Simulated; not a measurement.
Reactions of C2H6FNOSi (`O=CNC(F)[SiH3]`).

Program: an electronic-structure code. Geometries: PBE0-D4/def2-TZVP. ΔE: electronic, gas phase. CCSD(T)/CBS adds triple-zeta CCSD(T) − MP2 to the extrapolated MP2 energy (def2 sets, frozen cores). This one scheme is used for every species. Functionals use def2-TZVPP. For As, Ga outer-core shells are correlated without core-valence functions, which leaves a few kJ/mol of doubt a bond. Scalar relativity is left out up to krypton. Each species was taken in one conformer, which may not be the lowest.

| reaction | CCSD(T)/CBS(def2) (kcal/mol) |
| --- | --- |
| `O=CNC(F)[SiH3]` + `OC([SiH3])S` → `[SiH3]OC([SiH3])S` + `O=CNCF` | -30.3 |
| `O=CNC(F)[SiH3]` + `O[SiH3]` → `[SiH3]O[SiH3]` + `O=CNCF` | ? |
| `O=CNC(F)[SiH3]` + `CNC=N` → `CN(C=N)C=O` + `NC(F)[SiH3]` | -3.2 |
| `O=CNC(F)[SiH3]` + `CCl` → `FC([SiH3])CCl` + `NC=O` | ? |
| `O=CNC(F)[SiH3]` + `CCBO` → `CCBO[SiH3]` + `O=CNCF` | -26.5 |
| `O=CNC(F)[SiH3]` + `CC(C)=N` → `CC(C)=N[SiH3]` + `O=CNCF` | -12.6 |
| `O=CNC(F)[SiH3]` + CH₃SH → `CS[SiH3]` + `O=CNCF` | ? |
| `O=CNC(F)[SiH3]` + `[SH][GaH2]` → `O=C[S][GaH2]` + `NC(F)[SiH3]` | 9.4 |
| `O=CNC(F)[SiH3]` + `C[AsH]C` → `C[As](C)[SiH3]` + `O=CNCF` | -12.9 |

Fill in the missing values. (An estimate is asked.)

The calculation gave: `O=CNC(F)[SiH3]` + `O[SiH3]` → `[SiH3]O[SiH3]` + `O=CNCF`: -31.1 kcal/mol; `O=CNC(F)[SiH3]` + `CCl` → `FC([SiH3])CCl` + `NC=O`: -2.4 kcal/mol; `O=CNC(F)[SiH3]` + CH₃SH → `CS[SiH3]` + `O=CNCF`: -19.5 kcal/mol.

Largest T1 diagnostic: 0.016, for `O=C[S][GaH2]`.

Wall-clock times of runs on species here (5 to 14 atoms): PBE0-D4/def2-TZVPP single point (22 runs), 0.3 to 7 s each; PBE0-D4/def2-TZVP relaxation (22 runs), 1.9 to 81 s each; PBE0-D4/def2-TZVP vibrational analysis (17 runs), 7 s to 4.8 min each; CCSD(T)/def2-TZVPP single point (22 runs), 1.4 s to 5.6 min each. They ran on 2 to 4 threads of various AMD EPYC, Arm Neoverse and Intel Xeon processors (where recorded). Some hosts were shared, and the program was a development build.
